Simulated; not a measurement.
The numbers below are computed, except where a source is named.
Species: the actinium ion Ac18+. Configuration: [Xe] 4f14 5d3.

Code: a radial shooting solver on a logarithmic mesh with Libxc functionals. Model: Dirac Kohn-Sham, BLYP, spin-unpolarised, spherical densities, finite nucleus; open shells fill j = l - 1/2 first; Fermi nuclear charge, rms radius 5.6697 fm.

Energy parts (hartree):
| part | energy |
|---|---|
| total | -25665.7773 |
| kinetic | 30894.7472 |
| electron-nucleus | -64793.0059 |
| Hartree | 8670.3150 |
| exchange-correlation | -437.8336 |

Orbitals (lengths in bohr, moments of r in powers of bohr; r(90%) holds 90 % of the orbital's charge):
1s1/2: occ. 2; eigenvalue (hartree) -3937.280; r(90%) 0.0265; <r> 0.01434; <r^2> 0.0002874
2s1/2: occ. 2; eigenvalue (hartree) -737.2762; r(90%) 0.0938; <r> 0.05945; <r^2> 0.004256
2p1/2: occ. 2; eigenvalue (hartree) -711.2815; r(90%) 0.0815; <r> 0.04832; <r^2> 0.002950
2p3/2: occ. 4; eigenvalue (hartree) -591.8161; r(90%) 0.0945; <r> 0.05814; <r^2> 0.004118
3s1/2: occ. 2; eigenvalue (hartree) -193.8136; r(90%) 0.228; <r> 0.1546; <r^2> 0.02750
3p1/2: occ. 2; eigenvalue (hartree) -181.8837; r(90%) 0.220; <r> 0.1454; <r^2> 0.02477
3p3/2: occ. 4; eigenvalue (hartree) -154.5793; r(90%) 0.244; <r> 0.1631; <r^2> 0.03093
3d3/2: occ. 4; eigenvalue (hartree) -135.2489; r(90%) 0.219; <r> 0.1409; <r^2> 0.02331
3d5/2: occ. 6; eigenvalue (hartree) -129.6095; r(90%) 0.226; <r> 0.1462; <r^2> 0.02495
4s1/2: occ. 2; eigenvalue (hartree) -57.94741; r(90%) 0.483; <r> 0.3369; <r^2> 0.1282
4p1/2: occ. 2; eigenvalue (hartree) -52.59870; r(90%) 0.487; <r> 0.3356; <r^2> 0.1283
4p3/2: occ. 4; eigenvalue (hartree) -45.56171; r(90%) 0.536; <r> 0.3710; <r^2> 0.1563
4d3/2: occ. 4; eigenvalue (hartree) -36.91352; r(90%) 0.547; <r> 0.3689; <r^2> 0.1568
4d5/2: occ. 6; eigenvalue (hartree) -35.60171; r(90%) 0.562; <r> 0.3796; <r^2> 0.1657
4f5/2: occ. 6; eigenvalue (hartree) -24.25994; r(90%) 0.576; <r> 0.3709; <r^2> 0.1612
4f7/2: occ. 8; eigenvalue (hartree) -23.92522; r(90%) 0.584; <r> 0.3761; <r^2> 0.1656
5s1/2: occ. 2; eigenvalue (hartree) -21.99017; r(90%) 0.968; <r> 0.6898; <r^2> 0.5303
5p1/2: occ. 2; eigenvalue (hartree) -19.88265; r(90%) 1.01; <r> 0.7133; <r^2> 0.5689
5p3/2: occ. 4; eigenvalue (hartree) -18.08200; r(90%) 1.09; <r> 0.7762; <r^2> 0.6727
5d3/2: occ. 3; eigenvalue (hartree) -14.83385; r(90%) 1.19; <r> 0.8377; <r^2> 0.7885
5d5/2: occ. 0; eigenvalue (hartree) -14.52569; r(90%) 1.22; <r> 0.8560; <r^2> 0.8228

The highest occupied level is 5d3/2 at -403.65 eV. Summed over all electrons, <r^2> = 12.81 bohr^2, which gives a Langevin (diamagnetic) susceptibility term of -10.1 x 10^-6 cm^3/mol. The density falls to 0.001 e/bohr^3 at r = 1.85 bohr.

The run behind this took 0.17 s of wall time on one thread (processor not recorded).
